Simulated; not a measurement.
Reaction (formal exchange of groups at the Si–Al bond): `C[SiH]([AlH2])O[SiH3]` + `OC(F)F` → `C[SiH](O)O[SiH3]` + `F[CH](F)[AlH2]`

Computed with an electronic-structure code on PBE0-D4/def2-TZVP structures; ΔE is electronic, products minus reactants. CCSD(T)/CBS adds triple-zeta CCSD(T) − MP2 to the extrapolated MP2 energy (def2 sets, frozen cores). DFT in def2-TZVPP. One conformer a species, not always the lowest. Close contacts that the SMILES don't draw, and that count in the energies: Al···F 1.96 Å in `F[CH](F)[AlH2]`.

`C[SiH]([AlH2])O[SiH3]`:

Cartesian coordinates in Å:
```
C -1.847 0.596 0.022
Si -0.038 0.433 0.482
Al 1.255 2.515 0.183
O 0.649 -0.777 -0.412
Si 0.788 -2.400 -0.521
H -2.320 1.377 0.624
H -2.379 -0.341 0.205
H -1.971 0.858 -1.031
H 0.010 0.021 1.925
H 2.652 2.542 -0.576
H 0.696 3.882 0.780
H 1.150 -2.981 0.800
H -0.495 -3.006 -0.971
H 1.849 -2.716 -1.509
```

`OC(F)F`:

```xyz
6

O     0.077    1.028    0.350
C     0.226   -0.229   -0.108
F    -0.490   -0.430   -1.241
F    -0.236   -1.138    0.784
H    -0.859    1.188    0.523
H     1.281   -0.419   -0.307
```

`C[SiH](O)O[SiH3]`:

Cartesian coordinates in Å:
```
C -1.711 -0.162 0.865
Si 0.103 0.154 1.036
O 0.290 1.787 1.034
O 0.938 -0.536 -0.191
Si 1.151 -0.559 -1.811
H -2.258 0.270 1.706
H -1.918 -1.234 0.834
H -2.095 0.288 -0.055
H 0.677 -0.428 2.276
H 1.158 2.139 1.233
H -0.152 -0.410 -2.515
H 1.765 -1.857 -2.185
H 2.050 0.548 -2.227
```

`F[CH](F)[AlH2]`:

Cartesian coordinates in Å:
```
F 0.735 -0.200 -1.851
C 0.657 -0.430 -0.543
F 0.839 0.956 0.132
Al -0.878 0.110 0.566
H 1.560 -0.953 -0.223
H -2.051 0.880 -0.153
H -0.863 -0.362 2.073
```

```csv
level,ΔE (eV)
PBE-D4,-0.97
B2PLYP,-1.21
PBE,-0.97
r2SCAN,-1.17
HF/def2-TZVPP,-1.00
SCS-MP2/def2-TZVPP,-1.21
MP2/def2-QZVPP,-1.29
MP2/CBS(def2),-1.32
```

(1) What does CCSD(T)/CBS give? (An estimate is asked.)

Largest T1 diagnostic among the species: 0.014.

Answers

(1) The program gave: -1.21 eV. The listed levels differ from it by 0.24, 0.00, 0.24, 0.04, 0.21, 0.00, -0.08, -0.11 eV.

In def2-TZVPP, CCSD(T) changes the Hartree–Fock value by −0.11 eV (the triples alone add −0.02 eV) and MP2 changes it by −0.22 eV. From PBE to PBE0 (25 % exact exchange), in def2-TZVPP and without D4, ΔE moves by +0.05 eV.

CCSD(T)/CBS has its own doubt, a few kJ/mol and more with outer-core shells, so smaller differences from it don't rank the levels.

Wall times of runs on species here (6 to 14 atoms): PBE-D4/def2-TZVPP single point (4 runs), 1.4 to 3.2 s each on 2 to 4 threads, plus one NVIDIA H100 GPU for one of the runs; MP2/def2-QZVPP single point (4 runs), 5.5 to 32 s each on 2 to 4 threads, plus one NVIDIA H100 GPU for one of the runs; CCSD(T)/def2-TZVPP single point (4 runs), 6.5 s to 13 min each on 2 to 4 threads, plus one NVIDIA H100 GPU for one of the runs; PBE0-D4/def2-TZVP vibrational analysis (2 runs), 39 to 60 s each on 2 threads. They ran on various AMD EPYC and Arm Neoverse processors (where recorded). Some hosts and some GPUs were shared with other jobs. The program was a development build.
